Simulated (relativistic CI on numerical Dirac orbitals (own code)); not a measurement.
**Th53+: computed level list**

Method of calculation: Dirac-Coulomb-Breit CI, orbitals from a KLI potential per configuration, QED by a radiative potential, unscaled Slater integrals (own radial code, finite nucleus).

Configuration list (outside the closed core [Ar] 3d10): 4s2.4p6.4d, 4s2.4p6.4f, 4s2.4p5.4d2, 4s2.4p5.4d.4f, 4s.4p6.4d2, 4s.4p6.4d.4f, 4s2.4p6.5s, 4s2.4p6.5p, 4s2.4p6.5d, 4p6.4d2.4f, 4s2.4p5.4d.5s, 4s2.4p6.5f, 4s.4p6.4f.5s, 4s2.4p5.4d.5p, 4s2.4p6.5g, 4s2.4p5.4d.5d, 4s.4p6.4d.5s, 4p6.4d3, 4p5.4d4, 4p5.4d3.4f, 4p6.4d.4f2, 4p6.4f3, 4p5.4d2.4f2, 4p5.4d.4f3, 4p6.4f2.5s, 4s.4p6.4f2, 4s.4p5.4f3, 4s.4p6.4f.5p, 4s.4p5.4f2.5p, 4p6.4f2.5p. Double excitations out of closed p, d and f shells are left out; levels of such configurations are missing from the list, as are those of other unlisted configurations, and high levels can miss mixing partners. These lack a partner that the ground configuration has and come out too high: 4s2.4p5.4d.5s, 4s2.4p5.4d.5p, 4s2.4p5.4d.5d, 4s2.4p6.5d, 4s2.4p6.5f.

The lowest level is 4s2.4p6.4d 2D_3/2, with 100 % of that term; Hund's rules for 4s2.4p6.4d give 2D with J = 3/2, in agreement.

```tsv
No.	Configuration	Term	J	E (eV)	%	Next component (%)	jj configuration (%)
1	4s2.4p6.4d	2D	3/2	0.000	100		4d3/2 (100)
2	4s2.4p6.4d	2D	5/2	54.237	100		4d5/2 (100)
3	4s2.4p5.4d2	4D°	3/2	212.369	38	25 4F°	4p3/2^3 4d3/2^2 (99)
4	4s2.4p5.4d2	4D°	1/2	214.244	81	17 2P°	4p3/2^3 4d3/2^2 (94)
5	4s2.4p5.4d2	4F°	5/2	217.294	34	24 2D°	4p3/2^3 4d3/2^2 (98)
6	4s2.4p5.4d2	2G°	7/2	218.968	34	29 4G°	4p3/2^3 4d3/2^2 (100)
7	4s2.4p5.4d2	2P°	3/2	230.368	32	22 4P°	4p3/2^3 4d3/2^2 (98)
8	4s2.4p5.4d2	4D°	5/2	262.561	48	22 4P°	4p3/2^3 4d3/2 4d5/2 (99)
9	4s2.4p5.4d2	4G°	9/2	266.553	70	19 2G°	4p3/2^3 4d3/2 4d5/2 (100)
10	4s2.4p5.4d2	4F°	7/2	267.674	41	35 4D°	4p3/2^3 4d3/2 4d5/2 (97)
11	4s2.4p5.4d2	4D°	3/2	270.553	46	34 2D°	4p3/2^3 4d3/2 4d5/2 (97)
12	4s2.4p5.4d2	4P°	5/2	271.129	38	35 2F°	4p3/2^3 4d3/2 4d5/2 (99)
13	4s2.4p5.4d2	2H°	11/2	272.610	71	29 4G°	4p3/2^3 4d3/2 4d5/2 (99)
14	4s2.4p5.4d2	2G°	7/2	273.550	45	30 2F°	4p3/2^3 4d3/2 4d5/2 (99)
15	4s2.4p5.4d2	2S°	1/2	276.545	34	31 4P°	4p3/2^3 4d3/2 4d5/2 (99)
16	4s2.4p5.4d2	2F°	7/2	279.941	34	30 2G°	4p3/2^3 4d3/2 4d5/2 (98)
17	4s2.4p5.4d2	4D°	5/2	280.499	45	40 2D°	4p3/2^3 4d3/2 4d5/2 (98)
18	4s2.4p5.4d2	4S°	3/2	282.360	35	30 2D°	4p3/2^3 4d3/2 4d5/2 (98)
19	4s2.4p5.4d2	2G°	9/2	283.469	63	20 2H°	4p3/2^3 4d3/2 4d5/2 (99)
20	4s2.4p5.4d2	2F°	5/2	289.109	53	34 4s2.4p6.4f 2F°	4p3/2^3 4d3/2 4d5/2 (62)
21	4s2.4p5.4d2	2D°	3/2	299.635	42	28 4F°	4p3/2^3 4d3/2 4d5/2 (96)
22	4s2.4p5.4d2	2P°	1/2	308.321	73	20 4D°	4p3/2^3 4d3/2 4d5/2 (92)
23	4s2.4p6.4f	2F°	7/2	319.320	45	27 4s2.4p5.4d2 2F°	4p3/2^3 4d5/2^2 (55)
24	4s2.4p5.4d2	4G°	11/2	320.531	71	29 2H°	4p3/2^3 4d5/2^2 (99)
25	4s2.4p5.4d2	2D°	5/2	324.430	54	18 4P°	4p3/2^3 4d5/2^2 (99)
26	4s2.4p5.4d2	4F°	9/2	327.171	49	43 2G°	4p3/2^3 4d5/2^2 (99)
27	4s2.4p5.4d2	2P°	1/2	332.654	58	27 2S°	4p3/2^3 4d5/2^2 (99)
28	4s2.4p6.4f	2F°	5/2	333.313	62	27 4s2.4p5.4d2 2F°	4f5/2 (62)
29	4s2.4p5.4d2	2F°	7/2	334.833	40	31 4D°	4p3/2^3 4d5/2^2 (78)
30	4s2.4p5.4d2	2P°	3/2	345.832	57	23 2D°	4p3/2^3 4d5/2^2 (99)
31	4s2.4p6.4f	2F°	7/2	353.886	31	27 4s2.4p5.4d2 2F°	4p3/2^3 4d5/2^2 (63)
32	4s2.4p5.4d2	2P°	3/2	358.921	52	16 2D°	4p3/2^3 4d5/2^2 (95)
33	4s2.4p5.4d2	2D°	5/2	361.447	52	15 4D°	4p3/2^3 4d5/2^2 (94)
34	4s2.4p5.4d2	4G°	5/2	483.645	47	41 2F°	4p1/2 4p3/2^4 4d3/2^2 (98)
35	4s2.4p5.4d2	2P°	1/2	508.309	54	33 4D°	4p1/2 4p3/2^4 4d3/2^2 (98)
36	4s2.4p5.4d.4f	4G	5/2	513.616	85	11 2F	4p3/2^3 4d3/2 4f5/2 (99)
37	4s2.4p5.4d2	2D°	3/2	515.556	58	25 4F°	4p1/2 4p3/2^4 4d3/2^2 (97)
38	4s2.4p5.4d.4f	4G	7/2	523.288	45	28 4H	4p3/2^3 4d3/2 4f5/2 (91)
39	4s2.4p5.4d.4f	2I	11/2	523.810	45	33 4I	4p3/2^3 4d3/2 4f5/2 (100)
40	4s2.4p5.4d.4f	4F	3/2	524.962	43	25 2D	4p3/2^3 4d3/2 4f5/2 (96)
41	4s2.4p5.4d.4f	4D	1/2	527.064	66	29 2P	4p3/2^3 4d3/2 4f5/2 (97)
42	4s2.4p5.4d.4f	2D	5/2	527.809	29	29 4F	4p3/2^3 4d3/2 4f5/2 (92)
43	4s2.4p5.4d.4f	4H	9/2	528.694	32	27 2H	4p3/2^3 4d3/2 4f5/2 (99)
44	4s2.4p5.4d.4f	2F	7/2	531.755	30	26 2G	4p3/2^3 4d3/2 4f5/2 (98)
45	4s2.4p5.4d2	4G°	7/2	532.298	48	23 2G°	4p1/2 4p3/2^4 4d3/2 4d5/2 (100)
46	4s2.4p5.4d.4f	4F	3/2	532.335	59	24 4D	4p3/2^3 4d3/2 4f5/2 (86)
47	4s2.4p5.4d2	2D°	5/2	533.440	27	21 4F°	4p1/2 4p3/2^4 4d3/2 4d5/2 (99)
48	4s2.4p5.4d.4f	4F	5/2	534.215	41	21 4G	4p3/2^3 4d3/2 4f5/2 (86)
49	4s2.4p5.4d2	4D°	3/2	536.045	42	26 2D°	4p1/2 4p3/2^4 4d3/2 4d5/2 (99)
50	4s2.4p5.4d2	4P°	1/2	536.989	47	28 4D°	4p1/2 4p3/2^4 4d3/2 4d5/2 (100)
51	4s2.4p5.4d.4f	4P	1/2	539.670	52	23 2S	4p3/2^3 4d3/2 4f5/2 (82)
52	4s2.4p5.4d.4f	4F	7/2	540.106	25	24 4G	4p3/2^3 4d3/2 4f7/2 (78)
53	4s2.4p5.4d2	2H°	9/2	540.163	53	33 2G°	4p1/2 4p3/2^4 4d3/2 4d5/2 (99)
54	4s2.4p5.4d.4f	2H	9/2	540.367	31	29 4H	4p3/2^3 4d3/2 4f5/2 (82)
55	4s2.4p5.4d.4f	2G	7/2	542.697	38	21 2F	4p3/2^3 4d3/2 4f5/2 (76)
56	4s2.4p5.4d.4f	2H	11/2	543.964	38	31 4G	4p3/2^3 4d3/2 4f7/2 (97)
57	4s2.4p5.4d.4f	4F	9/2	545.323	34	26 4G	4p3/2^3 4d3/2 4f7/2 (78)
58	4s2.4p5.4d.4f	4I	13/2	546.416	57	32 2I	4p3/2^3 4d3/2 4f7/2 (88)
59	4s2.4p5.4d.4f	2D	5/2	547.637	27	23 4D	4p3/2^3 4d3/2 4f7/2 (48)
60	4s2.4p5.4d.4f	4D	7/2	548.239	34	21 4F	4p3/2^3 4d3/2 4f7/2 (92)
61	4s2.4p5.4d.4f	4D	3/2	548.264	27	25 2P	4p3/2^3 4d3/2 4f5/2 (81)
62	4s2.4p5.4d.4f	2F	5/2	549.415	38	21 2D	4p3/2^3 4d3/2 4f5/2 (58)
63	4s2.4p5.4d.4f	2H	9/2	549.915	36	28 2G	4p3/2^3 4d3/2 4f7/2 (92)
64	4s2.4p5.4d.4f	4G	9/2	553.637	35	27 2G	4p3/2^3 4d3/2 4f7/2 (92)
65	4s2.4p5.4d.4f	2F	5/2	555.404	58	18 2D	4p3/2^3 4d3/2 4f7/2 (88)
66	4s2.4p5.4d.4f	2P	3/2	555.625	26	25 2D	4p3/2^3 4d3/2 4f7/2 (93)
67	4s2.4p5.4d.4f	2G	7/2	555.978	39	17 4D	4p3/2^3 4d3/2 4f7/2 (90)
68	4s2.4p5.4d.4f	4H	11/2	556.384	42	23 2I	4p3/2^3 4d3/2 4f7/2 (89)
69	4s2.4p5.4d.4f	2G	7/2	558.604	30	22 4D	4p3/2^3 4d3/2 4f7/2 (90)
70	4s2.4p5.4d.4f	4P	5/2	560.604	33	30 2D	4p3/2^3 4d3/2 4f7/2 (95)
```

Energies count from the lowest computed level; ° marks odd parity. Filled j subshells are mostly left out of the jj labels.

The mean weight of the leading LS term, summed over parents, in these 70 levels is 47 %, and that of the leading jj configuration (from the same eigenvectors) 91 %, so jj coupling describes them better and the LS labels are nominal.

At this charge energies of transitions that change n are usually good to better than 1 %, and those within a shell (Δn = 0) to a few per cent.

LS names give the leading component of a level, which can be under half, so a name can repeat, a term be missing and a line seem to break the LS rules.

The run behind this took 25 s on one thread of Arm Neoverse N1. The host was shared, so the time is rough.
